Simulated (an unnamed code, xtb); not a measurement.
## Two isomers of C4H7FOSe

Structure I is `C[C@@H]1O[C@H](F)C[Se]1`, a singlet and structure II is `C[Se][C@](C)(F)C=O`, a singlet. Both are isolated molecules in the gas phase, relaxed with PBE-D3(BJ)/def2-SVP, each in the lowest conformer that the search found.

Quicker runs give these differences E(II) − E(I): GFN2-xTB +1.083 eV; HF/STO-3G +1.788 eV (at GFN2-xTB geometries); r2SCAN-D4/def2-SVP +0.434 eV (at GFN2-xTB geometries).

Estimate E(II) − E(I) at the level CCSD(T)/def2-SVP + ΔMP2/def2-TZVPP.

Calculated at CCSD(T)/def2-SVP + ΔMP2/def2-TZVPP: E(II) − E(I) = +0.411 eV, so structure I lies lower.

Level by level:

```
                             level             geometry  E(II) − E(I) (eV)  departure from the last row (eV)  job, with rough time for the two
                          GFN2-xTB             GFN2-xTB              +1.083                            +0.672                      optimisation
                         HF/STO-3G             GFN2-xTB              +1.788                            +1.377              single point, 0.44 s
                r2SCAN-D4/def2-SVP             GFN2-xTB              +0.434                            +0.023               single point, 3.7 s
               PBE-D3(BJ)/def2-SVP  PBE-D3(BJ)/def2-SVP              +0.357                            −0.054                optimisation, 29 s
                       HF/def2-SVP  PBE-D3(BJ)/def2-SVP              +0.482                            +0.071           part of the CCSD(T) run
                      MP2/def2-SVP  PBE-D3(BJ)/def2-SVP              +0.360                            −0.051           part of the CCSD(T) run
                  CCSD(T)/def2-SVP  PBE-D3(BJ)/def2-SVP              +0.357                            −0.054                      single point
CCSD(T)/def2-SVP + ΔMP2/def2-TZVPP  PBE-D3(BJ)/def2-SVP              +0.411                                                  single point, 99 s
```

As drawn, II has 1 C=O in place of 2 C–O. Structure I has a 5-membered ring, II no ring.

None of the levels shown reverses the order. The largest departure from CCSD(T)/def2-SVP + ΔMP2/def2-TZVPP is that of HF/STO-3G, 1.377 eV. The last row adds to CCSD(T) the change of the MP2 difference between the two basis sets, here +0.054 eV.

With thermal terms from frequencies at re-optimised GFN2-xTB minima (ideal gas, soft modes damped towards free rotors, one conformer each, 298.15 K, 1 atm): the zero-point term adds −0.128 eV; ΔH is +0.335 and ΔG +0.229 eV.

The correlated steps freeze 15 core orbitals; the filled d shell of Se is correlated, in a basis made for valence electrons. Run with the unnamed code, xtb 6.7.1; the last row on 4 threads of Arm Neoverse V2 on a shared host.

Wall-clock times with 14 atoms in the input: unnamed code (10 runs), 0.22 to 42 s each. They ran on 4 threads of Arm Neoverse V2. The times give a sense of scale. The machines were shared, and the unnamed code was a development build.
